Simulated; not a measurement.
Reaction (ligand exchange at the Si–O bond): `CO[SiH](F)SC` + NH₃ → `CS[SiH](N)F` + CH₃OH

Isolated molecules relaxed with PBE0-D4/def2-TZVP; ΔE leaves out vibrations. CCSD(T)/CBS adds triple-zeta CCSD(T) − MP2 to the extrapolated MP2 energy (def2 sets, frozen cores). This one scheme is used for every species. Functionals use def2-TZVPP. B3LYP here is the variant with VWN-RPA as its local correlation; programs differ in this. Each species was taken in one conformer, which may not be the lowest.

```
             level  ΔE (kJ/mol)  difference from CCSD(T)/CBS
            PBE-D4         39.6                         -4.7
         r2SCAN-D4         43.9                         -0.4
           PBE0-D4         39.6                         -4.7
          B3LYP-D4         45.2                          0.9
           ωB97X-V         42.9                         -1.4
            B2PLYP         43.9                         -0.4
               PBE         37.1                         -7.2
            r2SCAN         43.0                         -1.3
              PBE0         37.3                         -7.0
    MP2/def2-TZVPP         45.5                          1.2
SCS-MP2/def2-TZVPP         45.9                          1.6
   CCSD/def2-TZVPP         44.8                          0.5
CCSD(T)/def2-TZVPP         45.4                          1.1
     HF/def2-QZVPP         45.7                          1.4
    MP2/def2-QZVPP         45.1                          0.8
     MP2/CBS(def2)         44.4                          0.1
       CCSD(T)/CBS         44.3                            0
```

Largest T1 diagnostic among the species: 0.011.

The D4 term adds +3.8 kJ/mol with B3LYP and +2.3 kJ/mol with PBE0; it sums over pairs of atoms, weighted by their polarisabilities, and B3LYP, whose exchange is more repulsive, gets the larger term.

CCSD(T)/CBS has its own doubt, a few kJ/mol and more with outer-core shells, so smaller differences from it don't rank the levels.

Wall times of runs on species here (4 to 13 atoms): PBE-D4/def2-TZVPP single point (4 runs), 1.1 to 3.8 s each on 2 to 4 threads, plus one NVIDIA H100 GPU for one of the runs; B3LYP-D4/def2-TZVPP single point (4 runs), 0.83 to 5.5 s each on 2 to 4 threads, plus one NVIDIA H100 GPU for one of the runs; MP2/def2-QZVPP single point (2 runs), 9.5 to 24 s each on 2 to 4 threads, plus one NVIDIA H100 GPU for one of the runs; CCSD(T)/def2-QZVPP single point (2 runs), 10 to 87 s each on 2 threads. They ran on AMD EPYC 7R13 or Arm Neoverse V1 (where recorded). Some hosts and some GPUs were shared, so the times are rough. The program was a development build.
